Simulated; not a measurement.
Initial-state core-level shifts of the fermium ion Fm2+ when its valence configuration changes from [Rn] 5f12. Method: Dirac Kohn-Sham, LDA (Slater exchange, Perdew-Wang correlation), spin-unpolarised, spherical densities, finite nucleus; open shells are shared between the two j in proportion to 2j + 1; Fermi nuclear charge, rms radius 5.89 fm (estimated from 0.836 A^(1/3) + 0.57 fm); computed with a radial shooting solver on a logarithmic mesh with Libxc functionals. Shifts are changes of the shell-averaged eigenvalues in eV (positive: less bound); the change of the density at the nucleus, which sets a Mossbauer isomer shift, is in e/bohr^3, on a base of 1.212e+07.

| valence | 2p | 4p | 5d | 6p | density at nucleus |
|---|---|---|---|---|---|
| 5f11.5 6d0.5 | -2.740 | -2.889 | -2.706 | -1.539 | +91 |
| 5f10 7p2 | -18.203 | -18.774 | -17.865 | -12.285 | +493 |
| 5f11 6d1 | -5.574 | -5.882 | -5.482 | -3.066 | +189 |
| 5f10 6d2 | -11.489 | -12.140 | -11.197 | -6.059 | +402 |
| 5f11.5 7p0.5 | -4.311 | -4.443 | -4.285 | -3.070 | +106 |
| 5f10 7s2 | -15.095 | -15.675 | -14.774 | -9.353 | +1466 |
| 5f9 7p3 | -28.180 | -29.061 | -27.409 | -18.410 | +804 |
| 5f11.5 7s0.5 | -3.501 | -3.638 | -3.475 | -2.279 | +316 |
| 5f11 7s1 | -7.190 | -7.470 | -7.105 | -4.603 | +662 |

Time and hardware: 10 timed runs behind this took 0.2 to 0.24 s of wall time each (median 0.21 s), on one thread (processor not recorded).
